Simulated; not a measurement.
Values are calculated unless marked as measured or tabulated.
Problem. Coulomb parameter of the 5f shell of the nobelium ion No+ in the model configuration [Rn] 5f13 6d1 7s1, as a second difference U = [E(n + 0.5) + E(n - 0.5) - 2 E(n)] / (0.5)^2 with all orbitals relaxed. "Bare": the charge of the atom changes with n. "Screened": the 6d shell takes up the change at fixed total charge, which measures U(5f,5f) + U(6d,6d) - 2 U(5f,6d). Level of theory: Dirac Kohn-Sham, PBE, spin-unpolarised, spherical densities, finite nucleus; open shells are shared between the two j in proportion to 2j + 1; Fermi nuclear charge, rms radius 5.9 fm (estimated from 0.836 A^(1/3) + 0.57 fm) (a radial shooting solver on a logarithmic mesh with Libxc functionals). Estimate both.

Solution. U(bare) = 13.500 eV, U(screened by 6d) = 3.596 eV, against the Slater integral F0(5f,5f) = 23.978 eV with frozen orbitals.

Run times: 5 timed runs behind this took 0.23 to 0.25 s of wall time each (median 0.24 s), on one thread (processor not recorded).
